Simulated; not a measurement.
Species: Cm61+. Configuration: [Ar] 3d10 4s2 4p5.

Calculated with a radial shooting solver on a logarithmic mesh with Libxc functionals: Dirac Kohn-Sham, exchange-only PBE, spin-unpolarised, spherical densities, finite nucleus; open shells fill j = l - 1/2 first; Fermi nuclear charge, rms radius 5.8153 fm.

Energy parts (eV):
| part | energy |
|---|---|
| total | -768589.09 |
| kinetic | 983059.23 |
| electron-nucleus | -1871934.94 |
| Hartree | 130308.90 |
| exchange | -10022.27 |

Orbitals (lengths in bohr, moments of r in powers of bohr; <r^-3> diverges for s and p1/2; r(90%) holds 90 % of the orbital's charge):
orbital  occ.  eigenvalue (eV)       <r^4>      <r>  r(90%)  <r^-3>
1s1/2       2        -132020.9   1.560e-07  0.01281  0.0238       -
2s1/2       2        -28005.74  0.00002055  0.05284  0.0839       -
2p1/2       2        -27211.11  0.00001156  0.04249  0.0723       -
2p3/2       4        -22460.71  0.00002343  0.05323  0.0865   41430
3s1/2       2        -9713.277   0.0006853   0.1360   0.201       -
3p1/2       2        -9357.349   0.0005709   0.1272   0.192       -
3p3/2       4        -8210.118   0.0009292   0.1453   0.217   10930
3d3/2       4        -7664.497   0.0005677   0.1247   0.193    1956
3d5/2       6        -7434.052   0.0006501   0.1300   0.199    1470
4s1/2       2        -4675.510    0.009653   0.2716   0.385       -
4p1/2       2        -4516.235    0.009208   0.2661   0.382       -
4p3/2       3        -4123.322     0.01316   0.2921   0.417    3909
4d3/2       0        -3885.161     0.01144   0.2779   0.405   704.2
4d5/2       0        -3805.129     0.01252   0.2848   0.414   520.6
5s1/2       0        -2741.357     0.07409   0.4582   0.636       -

The highest occupied level is 4p3/2 at -4123.3 eV. The electron density at the nucleus is 8.68e+06 e/bohr^3.

Timing: the calculation behind this took 0.08 s (wall time) on one thread (processor not recorded).
